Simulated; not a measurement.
Reactions of CH$_{6}$BClSn, SMILES `ClB[CH2][SnH3]`.

Computed with an electronic-structure code on PBE0-D4/def2-TZVP structures; ΔE is electronic, products minus reactants. CBS: MP2 limit from def2 TZ/QZ plus the TZ coupled-cluster correction, frozen cores. This one scheme is used for every species. def2 core potentials past Kr. For Sn outer-core shells are correlated without core-valence functions, which leaves a few kJ/mol of doubt a bond. Each species was taken in one conformer, which may not be the lowest.

(1) Order these by ΔE at CCSD(T)/CBS, lowest first. (Estimate.)
A. `ClB[CH2][SnH3]` + H₂ → `[SnH4]` + `CBCl`
B. `ClB[CH2][SnH3]` + `CCBO` → `CCB(O)BCl` + `[CH3][SnH3]`
C. `ClB[CH2][SnH3]` + `NBF` → `FBN[CH2][SnH3]` + `BCl`
D. `ClB[CH2][SnH3]` + `N=C=O` → `O=C=[N][SnH3]` + `CBCl`
E. `ClB[CH2][SnH3]` + `N[SiH2]F` → `F[SiH2][SnH3]` + `NCBCl`

Largest T1 diagnostic: 0.018, for `N=C=O`.

Answers

(1) D (-39.1 kJ/mol), A (-6.2 kJ/mol), B (+60.3 kJ/mol), C (+126.5 kJ/mol), E (+156.4 kJ/mol).

Wall times of runs on species here: PBE0-D4/def2-TZVP vibrational analysis (14 runs), 0.15 s to 4 min each. They ran on 2 to 4 threads of various AMD EPYC and Arm Neoverse processors (where recorded). Some shared hosts; development build.
